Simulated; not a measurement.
**Nudged elastic band run: F₅H₃Si**

input.yaml

```yaml
crystal:
  periodic: [false, false, false]
  atoms:
    - { symbol: Si, position_ang: [-0.886764, 0.837229, 0.289087] }
    - { symbol: H, position_ang: [-0.756276, 0.718003, 1.735841] }
    - { symbol: F, position_ang: [-0.849368, -0.586132, -0.516689] }
    - { symbol: F, position_ang: [-2.368787, 1.367053, -0.025652] }
    - { symbol: F, position_ang: [0.097727, 1.84962, -0.454752] }
    - { symbol: H, position_ang: [1.609717, -0.765345, 0.198539] }
    - { symbol: F, position_ang: [1.368512, -0.123804, 0.850567] }
    - { symbol: H, position_ang: [0.44007, -1.524328, -1.055031] }
    - { symbol: F, position_ang: [1.345168, -1.772395, -1.021909] }
basis:
  gaussian: { orbitals: def2-SVP }
hamiltonian:
  xc: pbe0
  dispersion: d4
neb:
  order_check: false
  images: 7
  f_tol: 0.05
  max_iterations: 60
  final_atoms:
    - { symbol: Si, position_ang: [-1.00667452, 0.49760391, -0.70491182] }
    - { symbol: H, position_ang: [0.52178372, 0.11240895, 2.22807259] }
    - { symbol: F, position_ang: [-1.97509003, 0.67404149, -1.94647319] }
    - { symbol: F, position_ang: [-1.80671622, 0.75438601, 0.63719779] }
    - { symbol: F, position_ang: [0.21617749, 1.49066267, -0.82913628] }
    - { symbol: H, position_ang: [1.32347414, -1.37205491, -0.32983961] }
    - { symbol: F, position_ang: [-0.4732774, -1.01283224, -0.70792446] }
    - { symbol: H, position_ang: [1.06109252, -0.14384565, 1.75545128] }
    - { symbol: F, position_ang: [2.1392293, -1.00046923, -0.1024353] }
  initial_path:
    images:
      - { positions_ang: [[-0.886764, 0.837229, 0.289087], [-0.756276, 0.718003, 1.735841], [-0.849368, -0.586132, -0.516689], [-2.368787, 1.367053, -0.025652], [0.097727, 1.84962, -0.454752], [1.609717, -0.765345, 0.198539], [1.368512, -0.123804, 0.850567], [0.44007, -1.524328, -1.055031], [1.345168, -1.772395, -1.021909]] }
      - { positions_ang: [[-0.83873286, 0.82994479, 0.17145735], [-0.67364759, 0.3642794, 1.5256766], [-0.91904873, -0.29293302, -0.80665731], [-2.30644629, 1.28865561, 0.10171225], [0.09496338, 1.90880108, -0.2676221], [1.58597363, -0.79161404, 0.06736948], [1.29791624, -0.05703257, 0.43804344], [0.40913823, -1.47803248, -0.57583913], [1.349883, -1.77216776, -0.65413956]] }
      - { positions_ang: [[-0.79070172, 0.82266058, 0.05382769], [-0.59101918, 0.01055579, 1.31551219], [-0.98872945, 0.00026597, -1.09662562], [-2.24410559, 1.21025821, 0.2290765], [0.09219976, 1.96798215, -0.08049221], [1.56223026, -0.81788308, -0.06380005], [1.22732047, 0.00973885, 0.02551987], [0.37820646, -1.43173696, -0.09664727], [1.354598, -1.77194053, -0.28637011]] }
      - { positions_ang: [[-0.74267058, 0.81537637, -0.06380196], [-0.50839077, -0.34316781, 1.10534779], [-1.05841018, 0.29346495, -1.38659393], [-2.18176488, 1.13186082, 0.35644076], [0.08943614, 2.02716323, 0.10663769], [1.53848689, -0.84415212, -0.19496957], [1.15672471, 0.07651028, -0.38700369], [0.34727468, -1.38544144, 0.3825446], [1.359313, -1.77171329, 0.08139933]] }
      - { positions_ang: [[-0.69463945, 0.80809216, -0.18143161], [-0.42576236, -0.69689141, 0.89518338], [-1.12809091, 0.58666394, -1.67656224], [-2.11942418, 1.05346343, 0.48380501], [0.08667252, 2.08634431, 0.29376758], [1.51474352, -0.87042116, -0.3261391], [1.08612894, 0.14328171, -0.79952726], [0.31634291, -1.33914591, 0.86173646], [1.364028, -1.77148606, 0.44916877]] }
      - { positions_ang: [[-0.77264822, 0.73047009, -0.31230167], [-0.18887584, -0.49456632, 1.22840568], [-1.33984069, 0.60850833, -1.74403998], [-2.04124719, 0.97869407, 0.52215321], [0.11904876, 1.9374239, 0.01304162], [1.46692617, -0.99582959, -0.32706423], [0.69627736, -0.14574678, -0.77662656], [0.50253031, -1.04032085, 1.08516517], [1.55782832, -1.57873185, 0.31126775]] }
      - { positions_ang: [[-0.85065698, 0.65284803, -0.44317172], [0.04801068, -0.29224123, 1.56162799], [-1.55159047, 0.63035271, -1.81151772], [-1.9630702, 0.90392472, 0.5605014], [0.15142501, 1.78850349, -0.26768435], [1.41910883, -1.12123803, -0.32798935], [0.30642577, -0.43477526, -0.75372586], [0.68871772, -0.74149578, 1.30859387], [1.75162865, -1.38597764, 0.17336674]] }
      - { positions_ang: [[-0.92866575, 0.57522597, -0.57404177], [0.2848972, -0.08991614, 1.89485029], [-1.76334025, 0.6521971, -1.87899546], [-1.88489321, 0.82915537, 0.5988496], [0.18380125, 1.63958308, -0.54841031], [1.37129148, -1.24664647, -0.32891448], [-0.08342582, -0.72380375, -0.73082516], [0.87490512, -0.44267072, 1.53202258], [1.94542898, -1.19322344, 0.03546572]] }
      - { positions_ang: [[-1.00667452, 0.49760391, -0.70491182], [0.52178372, 0.11240895, 2.22807259], [-1.97509003, 0.67404149, -1.94647319], [-1.80671622, 0.75438601, 0.63719779], [0.21617749, 1.49066267, -0.82913628], [1.32347414, -1.37205491, -0.32983961], [-0.4732774, -1.01283224, -0.70792446], [1.06109252, -0.14384565, 1.75545128], [2.1392293, -1.00046923, -0.1024353]] }
```

Command:

```bash
$ dft run input.yaml --threads 2 --pin off --max-ram 3072MiB --backend cpu --events-out ev --progress --plain --runs-dir out
```

Output, in part (warnings, iteration lines, the closing report on the highest movable image, with atoms numbered from 0):

```
NEB end point (image 0): max|allowed force component| = 2.831e-2 eV/Å (the criterion of neb.relax_end_points is 1.000e-2)
NEB end point (image 8): max|allowed force component| = 1.642e-2 eV/Å (the criterion of neb.relax_end_points is 1.000e-2)
NEB iter   1: max|band force component| = 3.612e1 eV/Å  barrier→ = 6.1314 eV  barrier← = 6.6239 eV  Δτ_max = 0.2000 Å  (212 SCF iters)
NEB iter   2: max|band force component| = 5.196e0 eV/Å  barrier→ = 2.0911 eV  barrier← = 2.5836 eV  Δτ_max = 0.2000 Å  (214 SCF iters)
NEB iter   3: max|band force component| = 3.301e0 eV/Å  barrier→ = 1.2508 eV  barrier← = 1.7433 eV  Δτ_max = 0.2000 Å  (195 SCF iters)
NEB iter   4: max|band force component| = 2.878e0 eV/Å  barrier→ = 1.0963 eV  barrier← = 1.5888 eV  Δτ_max = 0.1960 Å  (187 SCF iters)
NEB iter   5: max|band force component| = 1.403e0 eV/Å  barrier→ = 1.0333 eV  barrier← = 1.5258 eV  Δτ_max = 0.1932 Å  (191 SCF iters)
NEB iter   6: max|band force component| = 2.953e0 eV/Å  barrier→ = 1.1386 eV  barrier← = 1.6311 eV  Δτ_max = 0.1017 Å  (197 SCF iters)
NEB iter   7: max|band force component| = 1.030e0 eV/Å  barrier→ = 1.0407 eV  barrier← = 1.5332 eV  Δτ_max = 0.1980 Å  (189 SCF iters)
NEB iter   8: max|band force component| = 5.408e-1 eV/Å  barrier→ = 1.0824 eV  barrier← = 1.5749 eV  Δτ_max = 0.1524 Å  (187 SCF iters)
NEB iter   9: max|band force component| = 5.975e-1 eV/Å  barrier→ = 0.9496 eV  barrier← = 1.4421 eV  Δτ_max = 0.0776 Å  (193 SCF iters)
NEB iter  10: max|band force component| = 1.032e0 eV/Å  barrier→ = 0.8242 eV  barrier← = 1.3167 eV  Δτ_max = 0.0391 Å  (193 SCF iters)
NEB iter  11: max|band force component| = 5.932e-1 eV/Å  barrier→ = 0.7455 eV  barrier← = 1.2380 eV  CI = image 4  Δτ_max = 0.0775 Å  (187 SCF iters)
NEB iter  12: max|band force component| = 5.319e-1 eV/Å  barrier→ = 0.8001 eV  barrier← = 1.2926 eV  CI = image 4  Δτ_max = 0.1548 Å  (190 SCF iters)
NEB iter  13: max|band force component| = 6.019e-1 eV/Å  barrier→ = 0.9097 eV  barrier← = 1.4022 eV  CI = image 4  Δτ_max = 0.1544 Å  (186 SCF iters)
NEB iter  14: max|band force component| = 6.866e-1 eV/Å  barrier→ = 1.0028 eV  barrier← = 1.4953 eV  CI = image 4  Δτ_max = 0.2000 Å  (184 SCF iters)
NEB iter  15: max|band force component| = 8.678e-1 eV/Å  barrier→ = 1.1328 eV  barrier← = 1.6253 eV  CI = image 4  Δτ_max = 0.1998 Å  (186 SCF iters)
NEB iter  16: max|band force component| = 8.584e-1 eV/Å  barrier→ = 1.2014 eV  barrier← = 1.6939 eV  CI = image 4  Δτ_max = 0.2000 Å  (193 SCF iters)
NEB iter  17: max|band force component| = 9.737e-1 eV/Å  barrier→ = 1.2968 eV  barrier← = 1.7893 eV  CI = image 4  Δτ_max = 0.1943 Å  (193 SCF iters)
NEB iter  18: max|band force component| = 4.348e-1 eV/Å  barrier→ = 1.2105 eV  barrier← = 1.7030 eV  CI = image 4  Δτ_max = 0.0714 Å  (189 SCF iters)
NEB iter  19: max|band force component| = 1.946e-1 eV/Å  barrier→ = 1.1934 eV  barrier← = 1.6859 eV  CI = image 4  Δτ_max = 0.0569 Å  (186 SCF iters)
NEB iter  20: max|band force component| = 9.509e-2 eV/Å  barrier→ = 1.1872 eV  barrier← = 1.6797 eV  CI = image 4  Δτ_max = 0.0571 Å  (188 SCF iters)
NEB iter  21: max|band force component| = 9.608e-2 eV/Å  barrier→ = 1.1867 eV  barrier← = 1.6792 eV  CI = image 4  Δτ_max = 0.0285 Å  (181 SCF iters)
NEB iter  22: max|band force component| = 5.199e-2 eV/Å  barrier→ = 1.1864 eV  barrier← = 1.6789 eV  CI = image 4  Δτ_max = 0.0217 Å  (168 SCF iters)
NEB iter  23: max|band force component| = 4.027e-2 eV/Å  barrier→ = 1.1860 eV  barrier← = 1.6786 eV  CI = image 4  Δτ_max = 0.0000 Å  (337 SCF iters)
Total energy: -21485.52626686 eV, -789.5785268943 hartree
Atom 0 at    -0.516937     0.730837    -0.112226 Å, force     0.028062     0.021068    -0.009736 eV/Å
Atom 1 at    -0.420339    -0.525146     0.917806 Å, force    -0.003365    -0.004533     0.016282 eV/Å
Atom 2 at    -0.970041     0.263244    -1.575441 Å, force    -0.011754    -0.008543     0.005053 eV/Å
Atom 3 at    -1.950788     0.885839     0.627666 Å, force    -0.009879    -0.003326    -0.016568 eV/Å
Atom 4 at    -0.022841     2.245567     0.079229 Å, force     0.004356    -0.001570     0.014424 eV/Å
Atom 5 at     1.384156    -0.872068    -0.256554 Å, force     0.000076    -0.026419     0.003338 eV/Å
Atom 6 at     1.191459     0.312307    -0.475374 Å, force    -0.016100     0.014873    -0.008890 eV/Å
Atom 7 at     0.194234    -1.222556     0.619921 Å, force     0.019457    -0.016023    -0.010090 eV/Å
Atom 8 at     1.111096    -1.818122     0.174974 Å, force    -0.010852     0.024472     0.006186 eV/Å
Dipole moment:     0.325594    -0.436876     0.212778 e Å
```

The forces met the threshold. Neighbouring images differ by up to 1.5 eV, so the band resolves the path poorly. A vibrational analysis at the climbing image gives one clearly imaginary mode, 964i cm⁻¹: a first-order saddle point. The orbitals stay closed-shell, which can raise the energy where a bond breaks towards radicals; this wasn't checked here.

Final band (atoms are numbered from 1 in the order of the input):

| image | path coordinate (Å) | energy (kJ/mol) | Si1–H2 (Å) | H6–F7 (Å) | H8–F9 (Å) |
| --- | --- | --- | --- | --- | --- |
| 0 | 0.00 | 0.0 | 1.46 | 0.95 | 0.94 |
| 1 | 1.15 | 2.9 | 1.46 | 0.94 | 0.94 |
| 2 | 2.31 | 19.5 | 1.46 | 0.94 | 0.93 |
| 3 | 3.46 | 36.7 | 1.47 | 0.94 | 0.93 |
| 4 | 4.62 | 114.4 | 1.63 | 1.22 | 1.18 |
| 5 | 6.09 | -26.7 | 2.66 | 1.73 | 2.01 |
| 6 | 7.55 | -44.7 | 3.71 | 1.85 | 2.30 |
| 7 | 9.02 | -45.0 | 3.60 | 1.85 | 2.31 |
| 8 | 10.49 | -47.5 | 3.33 | 1.87 | 2.31 |

Time of the run: 4.9 min on 2 threads of Arm Neoverse V2, with other jobs on the host, peak memory 0.22 GiB.
